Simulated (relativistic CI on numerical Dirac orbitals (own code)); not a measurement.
# Radial parameters of Pu XC

These numbers are calculated, not measured: Dirac-Coulomb-Breit CI, KLI orbitals optimised for each configuration, model QED, unscaled Slater integrals (own radial code, finite nucleus).

Slater integrals F^k, G^k are unscaled and averaged over j, outside the closed core 1s2; ζ comes from projecting the Hamiltonian with its Breit term on Σ l·s of the shell.

- 2s²2p: ζ(2p) = 2.4495e+07 cm⁻¹; <r>(2p) = 0.04892, <r^2>(2p) = 0.002957 (bohr units).
- 2s2p²: F^2(2p,2p) = 1.874e+06, G^1(2s,2p) = 2.0796e+06, ζ(2p) = 2.4472e+07 cm⁻¹; <r>(2s) = 0.05295, <r^2>(2s) = 0.003382, <r>(2p) = 0.04893, <r^2>(2p) = 0.002959 (bohr units).
- 2p³: F^2(2p,2p) = 1.8725e+06, ζ(2p) = 2.4449e+07 cm⁻¹; <r>(2p) = 0.04897, <r^2>(2p) = 0.002964 (bohr units).

Averages of the first 10 configurations, taken without configuration mixing, which lowers the lowest level and can move excited configurations by several eV; other configurations of the list can lie among them:

```json
{"Configuration": "2s²2p", "Parity": "odd", "States": "6", "Average energy above the lowest level (eV)": "3039.9"}
{"Configuration": "2s2p²", "Parity": "even", "States": "30", "Average energy above the lowest level (eV)": "6452.6"}
{"Configuration": "2p³", "Parity": "odd", "States": "20", "Average energy above the lowest level (eV)": "9952.6"}
{"Configuration": "2s²3s", "Parity": "even", "States": "2", "Average energy above the lowest level (eV)": "19078.7"}
{"Configuration": "2s²3p", "Parity": "odd", "States": "6", "Average energy above the lowest level (eV)": "20107.4"}
{"Configuration": "2p²3s", "Parity": "even", "States": "30", "Average energy above the lowest level (eV)": "25908.7"}
{"Configuration": "2s²3d", "Parity": "even", "States": "10", "Average energy above the lowest level (eV)": "20822.0"}
{"Configuration": "2p²3p", "Parity": "odd", "States": "90", "Average energy above the lowest level (eV)": "26917.4"}
{"Configuration": "2p²3d", "Parity": "even", "States": "150", "Average energy above the lowest level (eV)": "27633.5"}
{"Configuration": "2s2p3s", "Parity": "odd", "States": "24", "Average energy above the lowest level (eV)": "22449.9"}
```

Cost: the run behind this needed 0.41 s on one thread (processor not recorded).
